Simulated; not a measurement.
Species: WO2, charge 0, multiplicity 3. SMILES: [O]=[W]=[O]
Coordinates optimised at B3LYP-D3(BJ)/def2-TZVP:
```xyz
3

W      0.0977    -0.0895     0.1027
O      0.6599     0.6163    -1.3558
O     -1.5635     0.2113     0.4055
```
Charge 0, spin multiplicity 3.

Wanted: vertical electron affinity (to the doublet state of charge -1; a negative value means that the extra electron is unbound and the number depends on the basis; each state is the SCF solution reached for its spin; the UHF <S^2> is 1.51 for the doublet (pure: 0.75); for the doublet T1 is 0.055), in eV. Correlated levels leave the core frozen; radicals and triplets are spin-unrestricted; no spin-orbit term is included. Frozen are the shells of the preceding noble gas and the d and f shells that filled before the atom's block. In def2 rows, elements after Kr have scalar-relativistic effective core potentials. Rows without aug- sets lack part of the diffuse shells that anions need, so they hang on the basis. 

```csv
level,program,vertical electron affinity (eV)
SVWN5/def2-TZVPD,unnamed code,___
B3LYP/def2-TZVPD,unnamed code,2.14
wB97M-V/def2-TZVPD,unnamed code,___
MP2/def2-SVPD,unnamed code,___
MP2/def2-TZVPPD,unnamed code,1.58
SCS-MP2/def2-SVPD,unnamed code,1.62
CCSD/def2-SVPD,unnamed code,1.84
CCSD/def2-TZVPPD,unnamed code,1.93
CCSD(T)/def2-SVPD,unnamed code,1.85
```

Fill in the missing entries.


- SVWN5/def2-TZVPD, vertical electron affinity (eV): 2.27
- wB97M-V/def2-TZVPD, vertical electron affinity (eV): 2.11
- MP2/def2-SVPD, vertical electron affinity (eV): 1.44
